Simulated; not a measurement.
PBE exchange is replaced step by step with exact exchange (0 % is PBE, 25 % PBE0; no dispersion term), basis def2-SVP. System: CrCl tetracyanoporphyrin (C24H8ClCrN8). Charge 0, multiplicity 4. Geometry: PBE-D4/def2-SVP.

Geometry of the quartet:

```xyz
42

N    -0.853    5.797   -1.534
C    -0.682    4.677   -1.225
C    -0.471    3.313   -0.843
C    -1.502    2.673   -0.125
C    -2.744    3.310    0.249
C    -3.477    2.367    0.922
C    -2.675    1.167    0.951
N    -1.466    1.368    0.319
C    -3.081   -0.042    1.552
C    -4.375   -0.070    2.166
N    -5.435   -0.092    2.672
C    -2.315   -1.225    1.599
C    -2.754   -2.449    2.228
C    -1.742   -3.359    2.057
C    -0.698   -2.678    1.326
N    -1.054   -1.372    1.062
C     0.519   -3.278    0.943
C     0.719   -4.650    1.303
N     0.885   -5.774    1.602
C     1.555   -2.635    0.236
C     2.797   -3.272   -0.137
C     3.531   -2.329   -0.809
C     2.729   -1.128   -0.838
N     1.529   -1.323   -0.186
C     3.130    0.077   -1.449
C     4.415    0.099   -2.082
N     5.471    0.118   -2.597
C     2.369    1.264   -1.486
C     2.808    2.488   -2.115
C     1.796    3.397   -1.945
C     0.752    2.717   -1.214
N     1.117    1.418   -0.929
H    -3.008    4.349    0.021
H    -4.474    2.464    1.366
H    -3.716   -2.583    2.735
H    -1.694   -4.401    2.393
H     3.063   -4.310    0.093
H     4.530   -2.424   -1.250
H     3.772    2.623   -2.618
H     1.749    4.440   -2.278
Cr   -0.060   -0.043   -0.126
Cl   -0.958   -0.688   -2.010
```

Single mean-field runs in def2-SVP are fitted with def2-universal-jkfit.

HOMO and LUMO are taken over both spins.

```tsv
exact exchange (%)	HOMO (eV)	LUMO (eV)	gap (eV)	⟨S²⟩
0	-5.89	-4.64	1.25	3.796
5	-6.29	-4.56	1.73	3.799
10	-6.69	-4.48	2.21	3.801
15	-6.86	-4.41	2.46	3.804
25	-7.12	-4.25	2.87	3.808
35	-7.38	-4.10	3.28	3.811
50	-7.74	-3.86	3.87	3.811
```

Run times: 7 timed runs behind this (inputs of 42 atoms) took 7.5 to 13 s of wall time each (median 9 s), on one NVIDIA H100 GPU, with 2 threads of AMD EPYC 7R13. Of these: PBE-D4/def2-SVP single point, 7.5 s. Launch command: `dft run in.yaml --threads 2 --pin off --events-out ev --progress --plain --max-ram 20480MiB --backend cuda --devices 0, --max-vram 18GiB`. The hosts and some GPUs were shared with other jobs. The program was a development build.
